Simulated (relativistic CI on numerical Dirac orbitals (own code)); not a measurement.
## Bk⁴⁺: q coefficients and field-shift factors

These numbers are calculated, not measured: Dirac-Coulomb-Breit CI, KLI orbitals optimised for each configuration, valence Slater integrals scaled by 0.85, P86 correlation energy added to each configuration, derivatives by finite differences, QED left out (own radial code, finite nucleus).

Configurations in the expansion (outside the closed core [Rn]): 5f7. The list is cut by size and lacks configurations that can hold low levels.

With x = (α/α₀)² − 1 an excitation energy changes as ω = ω₀ + qx; K = 2q/ω₀ is the relative enhancement. Terms are leading LS components, so labels can repeat. The field-shift factor is F = δν/δ⟨r²⟩ for the transition from the lowest level.

Lowest level 5f7 8S°_7/2.

| Level | ω₀ (cm⁻¹) | q (cm⁻¹) | F (GHz/fm²) |
| --- | --- | --- | --- |
| 5f7 4D°_7/2 | 20024.6 | -12290 | -0.0152 |
| 5f7 6P°_5/2 | 24009.4 | -5459 | 2.74 |
| 5f7 6I°_7/2 | 25022.5 | -5635 | 2.88 |
| 5f7 6P°_3/2 | 26543.9 | -2503 | 4.07 |
| 5f7 6I°_9/2 | 26569.8 | -6647 | 2.83 |
| 5f7 6I°_17/2 | 28257.8 | -3981 | 3.85 |
| 5f7 6I°_11/2 | 28897.5 | -2762 | 4.38 |
| 5f7 6I°_13/2 | 29917.5 | -1587 | 4.88 |
| 5f7 6I°_15/2 | 30264.7 | -524.2 | 5.23 |
| 5f7 6D°_9/2 | 30836.6 | -3064 | 4.58 |
| 5f7 6D°_7/2 | 33500.9 | -3802 | 4.86 |
| 5f7 6I°_7/2 | 35735.5 | -2222 | 5.77 |
| 5f7 6D°_1/2 | 35799.8 | 2697 | 7.18 |

At this charge configurations can still be misplaced by up to about 7 % of their energy. Levels and lines within the n = 5 or 6 shells can be off by up to 10 % or somewhat more, and those that change n by about 2 %, since core polarisation is missing.

Question: Which transition from the lowest level has the largest |K|?

Answer: 5f7 4D°_7/2 at 20024.6 cm⁻¹, K = -1.23.
